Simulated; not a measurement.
Ionisation ladder of curium, from Cm to Cm21+. Each ion is in the ground configuration listed by NIST, and IE = E(next ion) - E(this ion). Method: scalar-relativistic Kohn-Sham, r2SCAN, spin-polarised, spherical densities, finite nucleus; open shells are filled with parallel spins first (spin-orbit coupling, left out, can overturn this in heavy ions); meta-GGA in the generalised Kohn-Sham scheme; Fermi nuclear charge, rms radius 5.8153 fm; computed with a radial shooting solver on a logarithmic mesh with Libxc functionals.

| species | configuration | IE, Delta-SCF (eV) | -e(HOMO) (eV) | HOMO | IE, NIST (eV) | kind | error (eV) |
|---|---|---|---|---|---|---|---|
| Cm | [Rn] 5f7 6d1 7s2 | 5.682 | 2.519 | 6d up | 5.992 | exp. | -0.310 |
| Cm+ | [Rn] 5f7 7s2 | 12.231 | 10.181 | 7s down | 12.4 | semi-emp. | -0.169 |
| Cm2+ | [Rn] 5f8 | 20.198 | 13.753 | 5f down | 20.1 | semi-emp. | +0.098 |
| Cm3+ | [Rn] 5f7 | 40.214 | 32.556 | 5f up | 37.7 | semi-emp. | +2.514 |
| Cm4+ | [Rn] 5f6 | 56.230 | 47.981 | 5f up | 51 | theory | +5.230 |
| Cm5+ | [Rn] 5f5 | 73.316 | 64.558 | 5f up | 69 | theory | +4.216 |
| Cm6+ | [Rn] 5f4 | 106.55 | 82.136 | 5f up | 97 | theory | +9.6 |
| Cm7+ | [Hg] 5f5 6p4 | 109.09 | 95.939 | 5f up | 112 | theory | -2.9 |
| Cm8+ | [Hg] 5f5 6p3 | 130.90 | 112.36 | 5f up | 128 | theory | +2.9 |
| Cm9+ | [Hg] 5f5 6p2 | 138.90 | 128.90 | 5f up | 144 | theory | -5.1 |
| Cm10+ | [Hg] 5f4 6p2 | 159.36 | 148.99 | 5f up | 167 | theory | -7.6 |
| Cm11+ | [Hg] 5f3 6p2 | 180.52 | 169.82 | 5f up | 190 | theory | -9.5 |
| Cm12+ | [Hg] 5f2 6p2 | 202.33 | 190.84 | 6p up | 213 | theory | -10.7 |
| Cm13+ | [Hg] 5f1 6p2 | 217.07 | 209.39 | 6p up | 235 | theory | -17.9 |
| Cm14+ | [Hg] 5f1 6p1 | 232.48 | 224.99 | 6p up | 253 | theory | -20.5 |
| Cm15+ | [Hg] 5f1 | 263.18 | 251.48 | 5f up | 272 | theory | -8.8 |
| Cm16+ | [Hg] | 314.79 | 306.51 | 6s | 311 | theory | +3.8 |
| Cm17+ | [Xe] 4f14 5d10 6s1 | 335.46 | 327.08 | 6s up | 332 | theory | +3.5 |
| Cm18+ | [Xe] 4f14 5d10 | 467.42 | 453.54 | 5d | 460 | theory | +7.4 |
| Cm19+ | [Xe] 4f14 5d9 | 496.03 | 482.01 | 5d down | 489 | theory | +7.0 |
| Cm20+ | [Xe] 4f14 5d8 | 524.95 | 510.80 | 5d down | 518 | theory | +6.9 |
| Cm21+ | [Xe] 4f14 5d7 | 554.11 | 539.88 | 5d down | 550 | theory | +4.1 |

Reference values: NIST Atomic Spectra Database (exp. = measured, semi-emp. = semi-empirical, theory = theoretical value adopted there). Errors are taken from the NIST values before rounding. The ionisation energy per charge of the ion left behind rises most, in proportion, at Cm3+ ([Rn] 5f7), from 6.733 to 10.053 eV. Against the entries that are not theoretical the mean signed error is +0.2 % and the largest +6.7 %. Open shells are spherical and high-spin; term and fine-structure splittings are not resolved. Spin-orbit splitting is averaged out at the scalar-relativistic level.

Run times: 23 timed runs behind this took 0.26 to 3.8 s of wall time each (median 0.3 s), on one thread (processor not recorded).
